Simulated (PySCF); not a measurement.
silacyclobutane (C₃H₈Si), SMILES C1[SiH2]CC1. Atoms are numbered in the order given.

```xyz
12

C      1.3351    -0.1831     0.0000
C      0.3986     0.1530    -1.2047
Si    -1.0615    -0.0565     0.0000
C      0.3986     0.1530     1.2047
H      2.2971     0.3569     0.0000
H      1.5711    -1.2600     0.0000
H      0.5078     1.2057    -1.5138
H      0.5057    -0.4810    -2.0965
H     -1.6499    -1.4296     0.0000
H     -2.1781     0.9372     0.0000
H      0.5078     1.2057     1.5138
H      0.5057    -0.4810     2.0965
```

The structure is a stationary point at B3LYP-D3(BJ)/def2-SVP.

The numbers are results of PBE/def2-TZVP in PySCF, not measurements.

ESP charges are fitted to the potential on shells at 1.4 to 2.0 van der Waals radii. Atomic charges (e):

```csv
atom,Löwdin,meta-Löwdin,Mulliken,ESP fit,IAO
C1,-0.28,-0.20,-0.16,0.16,-0.26
C2,-0.36,-0.45,-0.31,-0.40,-0.55
Si3,0.28,0.56,0.19,0.37,0.71
C4,-0.36,-0.45,-0.31,-0.40,-0.55
H5,0.12,0.11,0.11,-0.01,0.14
H6,0.14,0.11,0.10,0.03,0.14
H7,0.14,0.12,0.11,0.13,0.15
H8,0.13,0.12,0.11,0.10,0.15
H9,-0.03,-0.09,-0.03,-0.09,-0.12
H10,-0.04,-0.09,-0.03,-0.11,-0.12
H11,0.14,0.12,0.11,0.13,0.15
H12,0.13,0.12,0.11,0.10,0.15
```

### Question
Give the Mayer and Wiberg (Löwdin basis) orders of the bonds. (An estimate is asked for; the answer gives what the named calculation found.)

### Answer

```
bond     Mayer  Wiberg
-------  -----  ------
C1–C2     0.98    1.20
C2–Si3    1.01    1.12
C1–C4     0.98    1.20
Si3–C4    1.01    1.12
C1–H5     0.94    0.87
C1–H6     0.96    0.85
C2–H7     0.94    0.86
C2–H8     0.95    0.89
Si3–H9    0.93    0.93
Si3–H10   0.93    0.94
C4–H11    0.94    0.86
C4–H12    0.95    0.89
```
